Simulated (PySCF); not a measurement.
Yb(HCOO)2 at several levels of theory

Computed with PySCF 2.14.0 (density fitting, no spin-orbit coupling) at the geometry relaxed with TPSS:

```xyz
9
Yb(HCOO)2 (singlet in the valence; each metal's 4f electrons, 14 of them, lie in its core potential, out of spins and levels)
Yb    0.0000    0.0000    0.0000
O     0.7950    0.7950    2.1220
O    -0.7950   -0.7950    2.1220
C     0.0000    0.0000    2.7222
H     0.0000    0.0000    3.8379
O     0.7950   -0.7950   -2.1220
O    -0.7950    0.7950   -2.1220
C     0.0000    0.0000   -2.7222
H     0.0000    0.0000   -3.8379
```

```tsv
level	basis	state	HOMO (eV)	gap (eV)	charge on Yb1 (e)	population of f-type functions on Yb1 (polarisation alone where 4f lies in the core)	dipole about the centre of mass (D)	largest force component (eV/Å)
TPSS	Yb lcecp-0-SVP with ECP60, O def2-SVP, C def2-SVP, H def2-SVP	singlet	–	–	0.92	0.01	0.00	0.00
B3LYP	the same	singlet	–	–	0.95	0.01	0.00	0.47
revPBE	the same	singlet	–	–	0.88	0.01	0.00	0.28
HF	the same	singlet	–	–	1.28	0.01	0.00	1.81
```

In the lcecp rows the 4f levels are missing from HOMO and gap, and the state counts the valence alone.

Charges are Mulliken's, which hang on the basis. The relaxation used the grid (50, 194), these runs (75, 302) or, all-electron (x2c bases, spin-free X2C Hamiltonian), (99, 590).

(1) What does wB97X with Yb lcecp-0-SVP with ECP60, O def2-SVP, C def2-SVP, H def2-SVP give here?

No frequency check is given that shows the relaxed geometry to be a minimum. An lcecp potential fixes the number of 4f electrons, so in runs with it no electron can move into or out of that shell.

Answers

(1) state singlet, charge on Yb1 (e) 1.03, population of f-type functions on Yb1 (polarisation alone where 4f lies in the core) 0.01, dipole about the centre of mass (D) 0.00, largest force component (eV/Å) 0.75. Time: 35 s on 2 threads of Intel(R) Xeon(R) Processor @ 2.50GHz (Skylake/Cascade Lake), on a shared host, from an already converged density.
